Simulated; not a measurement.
Results of a calculation; reference values are marked as such.
Lr49+, configuration [Kr] 4d10 4f8.

Level of theory: Dirac Kohn-Sham, PBE, spin-unpolarised, spherical densities, finite nucleus; open shells fill j = l - 1/2 first; Fermi nuclear charge, rms radius 5.95 fm (estimated from 0.836 A^(1/3) + 0.57 fm) (a radial shooting solver on a logarithmic mesh with Libxc functionals).

Energy parts (eV):
part                       energy
total                  -984851.36
kinetic                1307393.83
electron-nucleus      -2509725.03
Hartree                 231167.13
exchange-correlation    -13687.30

Orbitals (lengths in bohr, moments of r in powers of bohr; r(max) is where P^2 peaks; r(90%) holds 90 % of the orbital's charge):
1s1/2: occ. 2; eigenvalue (eV) -155451.8; r(max) 0.006496; <r^4> 1.047e-07; r(90%) 0.0215; <r> 0.01143
2s1/2: occ. 2; eigenvalue (eV) -32118.97; r(max) 0.04045; <r^4> 0.00001330; r(90%) 0.0752; <r> 0.04703
2p1/2: occ. 2; eigenvalue (eV) -31225.82; r(max) 0.02771; <r^4> 7.258e-06; r(90%) 0.0643; <r> 0.03731
2p3/2: occ. 4; eigenvalue (eV) -24390.14; r(max) 0.03819; <r^4> 0.00001716; r(90%) 0.0800; <r> 0.04916
3s1/2: occ. 2; eigenvalue (eV) -9956.755; r(max) 0.1149; <r^4> 0.0004651; r(90%) 0.182; <r> 0.1229
3p1/2: occ. 2; eigenvalue (eV) -9537.917; r(max) 0.1054; <r^4> 0.0003832; r(90%) 0.174; <r> 0.1145
3p3/2: occ. 4; eigenvalue (eV) -7902.219; r(max) 0.1257; <r^4> 0.0007068; r(90%) 0.203; <r> 0.1352
3d3/2: occ. 4; eigenvalue (eV) -7250.249; r(max) 0.09575; <r^4> 0.0004315; r(90%) 0.180; <r> 0.1158
3d5/2: occ. 6; eigenvalue (eV) -6942.588; r(max) 0.1009; <r^4> 0.0005086; r(90%) 0.187; <r> 0.1216
4s1/2: occ. 2; eigenvalue (eV) -4109.423; r(max) 0.2507; <r^4> 0.007956; r(90%) 0.368; <r> 0.2576
4p1/2: occ. 2; eigenvalue (eV) -3913.067; r(max) 0.2451; <r^4> 0.007696; r(90%) 0.366; <r> 0.2531
4p3/2: occ. 4; eigenvalue (eV) -3422.764; r(max) 0.2804; <r^4> 0.01254; r(90%) 0.413; <r> 0.2877
4d3/2: occ. 4; eigenvalue (eV) -3117.748; r(max) 0.2650; <r^4> 0.01154; r(90%) 0.406; <r> 0.2772
4d5/2: occ. 6; eigenvalue (eV) -3027.942; r(max) 0.2743; <r^4> 0.01301; r(90%) 0.419; <r> 0.2863
4f5/2: occ. 6; eigenvalue (eV) -2643.461; r(max) 0.2226; <r^4> 0.009645; r(90%) 0.391; <r> 0.2611
4f7/2: occ. 2; eigenvalue (eV) -2616.085; r(max) 0.2264; <r^4> 0.01017; r(90%) 0.397; <r> 0.2652

The highest occupied level is 4f7/2 at -2616.1 eV. The density falls to 0.001 e/bohr^3 at r = 0.86 bohr.

The calculation behind this needed 0.11 s of wall time on one thread (processor not recorded).
